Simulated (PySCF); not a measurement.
## Computed data sheet: `COC(=O)C#CCCCl`

Compound: C₆H₇ClO₂.
Numbering: `[CH3:1][O:2][C:3](=[O:4])[C:5]#[C:6][CH2:7][CH2:8][Cl:9]` (hydrogens: H10, H11, H12 on C1; H13, H14 on C7; H15, H16 on C8)

Cartesian coordinates in Å at the GFN2-xTB level; atoms count from 1:
```
atom  x, y, z in Å
C1     3.8304    0.0922    0.0699
O2     2.4698   -0.2128   -0.1941
C3     1.5724    0.4087    0.5820
O4     1.8461    1.1830    1.4619
C5     0.2306    0.0260    0.2239
C6    -0.9100   -0.2589   -0.0311
C7    -2.2787   -0.6034   -0.3392
C8    -3.2412    0.1356    0.5865
Cl9   -4.9251   -0.3055    0.1868
H10    4.0134    1.1609   -0.0614
H11    4.0919   -0.1852    1.0935
H12    4.4133   -0.4854   -0.6429
H13   -2.4870   -0.3417   -1.3802
H14   -2.4086   -1.6834   -0.2272
H15   -3.1518    1.2154    0.4681
H16   -3.0731   -0.1367    1.6284
```

Among its groups: ester, alkyne and C–Cl bond.

**GFN2-xTB geometry**

```
Point group of the GFN2-xTB geometry                  : Cs
Rotational constants A, B, C of the GFN2-xTB geometry : 7.071, 0.356, 0.341 GHz
```

CAM-B3LYP/def2-SVPD ground state and vertical TDDFT (core frozen in the response) (PySCF):

```
Dipole moment                                                     : 2.09 D
HOMO energy                                                       : -9.57 eV
LUMO energy                                                       : -0.16 eV
HOMO–LUMO gap                                                     : 9.41 eV
Lowest singlet excitation                                         : 5.07 eV (245 nm, f = 0.000)
Strongest line among the 8 lowest singlet transitions             : S5 at 7.33 eV (169 nm, f = 0.173)
Lowest triplet excitation (Tamm–Dancoff)                          : 4.64 eV
Static isotropic polarisability                                   : 96.4 au
Electronic spatial extent ⟨r²⟩ about the centre of nuclear charge : 2938 bohr²
```

Monoisotopic mass (most abundant isotopes): 146.0135 u.

The principal polarisabilities are 65.7, 78.9 and 144.5 au; their mean is the isotropic value. In atomic units the dipole is 0.82 e·bohr (1 au = 2.5417 D). No computed singlet falls in the visible range (750 to 380 nm, 1.65 to 3.26 eV); S1 lies 1.81 eV above its blue end. The rotational constants make it an asymmetric top with κ = (2B − A − C)/(A − C) = -1.00, nearer the prolate limit (−1). S1 lies 4.34 eV below the HOMO–LUMO gap; its leading configuration is HOMO→LUMO, weight 0.89. The polarisability is 14.28 Å³ as a volume (1 au = 0.148185 Å³), or 1.27 au for each of the 76 electrons.

One conformer (not necessarily the lowest) at the GFN2-xTB geometry, without solvent, vibrations or thermal averaging.

Run time: the TDDFT CAM-B3LYP/def2-SVPD run behind this (16 atoms in its input) needed 2 min of wall time on one thread of Arm Neoverse N1, with a peak memory of 1.1 GiB. The host was shared with other jobs.
